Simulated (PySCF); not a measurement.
Input for PySCF:
```python
from pyscf import gto, scf

mol = gto.Mole()
mol.atom = '''
    O     1.09987865   -0.14484153    0.00060239
    N     0.00419222    0.29484101    0.01046273
    O    -1.10354684   -0.11314435   -0.00975728
'''
mol.basis = 'def2-tzvp'
mol.spin = 1
mol.verbose = 4
mol.build()

mf = scf.UHF(mol)
mf = mf.density_fit(auxbasis='def2-universal-jkfit')
mf.kernel()
```

Predict the dipole moment from DF-HF/def2-TZVP in PySCF.

0.61 D

Give the nuclear repulsion energy at the level DF-HF/def2-TZVP.

65.5677 Eh

Give the total energy at the level DF-HF/def2-TZVP.

-204.1228 Eh

Predict the <S^2> from DF-HF/def2-TZVP.

0.769

What is the computed number of basis functions (DF-HF/def2-TZVP)?

93

What Mulliken (on the basis functions themselves) charges in atom order does DF-HF/def2-TZVP give?

O1 -0.30, N2 0.61, O3 -0.30

These values belong to the state on which the SCF converged, which isn't shown to be the lowest.
